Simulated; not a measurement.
Values are calculated unless marked as measured or tabulated.
Rn3+, 83 electrons, occupied as [Xe] 4f14 5d10 6p3 7s2 (not the ground configuration). Level of theory: Dirac Kohn-Sham, LDA (Slater exchange, VWN5 correlation), spin-unpolarised, spherical densities, finite nucleus; open shells fill j = l - 1/2 first; Fermi nuclear charge, rms radius 5.6915 fm (a radial shooting solver on a logarithmic mesh with Libxc functionals).

Unscreened Slater integrals over Kohn-Sham orbitals (cm^-1). Large and small components are both included.

| integral | value |
|---|---|
| F0(7s1/2,7s1/2) | 55345 |
| F0(7s1/2,6p3/2) | 65129 |
| G1(7s1/2,6p3/2) | 8726.3 |
| F0(7s1/2,6p1/2) | 66281 |
| G1(7s1/2,6p1/2) | 6353.8 |
| F0(7s1/2,5d5/2) | 71359 |
| G2(7s1/2,5d5/2) | 4015.5 |
| F0(6p3/2,6p3/2) | 93370 |
| F2(6p3/2,6p3/2) | 51401 |
| F0(6p3/2,6p1/2) | 97573 |
| G2(6p3/2,6p1/2) | 51683 |
| F0(6p3/2,5d5/2) | 113090 |
| F2(6p3/2,5d5/2) | 38721 |
| G1(6p3/2,5d5/2) | 12711 |
| G3(6p3/2,5d5/2) | 11904 |
| F0(6p1/2,6p1/2) | 102730 |
| F0(6p1/2,5d5/2) | 122550 |
| G3(6p1/2,5d5/2) | 17059 |
| F0(5d5/2,5d5/2) | 183810 |
| F2(5d5/2,5d5/2) | 97320 |
| F4(5d5/2,5d5/2) | 65802 |

Run time: the run behind this took 0.21 s of wall time on one thread (processor not recorded).
